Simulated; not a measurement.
Program: an electronic-structure code.

Input file:

```yaml
crystal:
  periodic: [false, false, false]
  atoms:
    - { symbol: P, position_ang: [0.240873, 1.824566, -0.678592] }
    - { symbol: "N", position_ang: [-0.278892, 0.110001, -0.794339] }
    - { symbol: C, position_ang: [-0.701044, -0.587812, 0.502082] }
    - { symbol: Si, position_ang: [0.815462, -1.20439, -0.296519] }
    - { symbol: H, position_ang: [0.455134, 1.885799, 0.722945] }
    - { symbol: H, position_ang: [-1.068043, 2.33218, -0.529117] }
    - { symbol: H, position_ang: [-1.662289, -1.112212, 0.427216] }
    - { symbol: H, position_ang: [-0.626426, -0.012788, 1.435995] }
    - { symbol: H, position_ang: [0.835737, -2.374763, -1.137194] }
    - { symbol: H, position_ang: [2.072589, -0.911781, 0.350522] }
basis:
  gaussian: { orbitals: STO-3G }
hamiltonian:
  xc: pbe0
md:
  timestep: 3.0
  n_steps: 25
  ensemble: npt_langevin
  temperature: 300.0
  initial_velocities: maxwell_boltzmann
  seed: 15483
  pressure: 1.0
scf:
  lower_state_search: "off"
```

Launched with:

```bash
$ dft run input.yaml --threads 1 --pin off --max-ram 2048MiB --backend cpu --events-out ev --progress --plain --runs-dir out
```

Q: What does the program answer?

A: The input was rejected before any iteration.

```
Error: invalid value for `basis.gaussian`: such a run doesn't read md.pressure; remove what it names
```

The PBE0/STO-3G dynamics run behind this (10 atoms in its input) lasted 0.03 s of wall time on one thread of Intel Xeon Platinum 8259CL (Skylake/Cascade Lake). The host was shared with other jobs. The program was a development build.
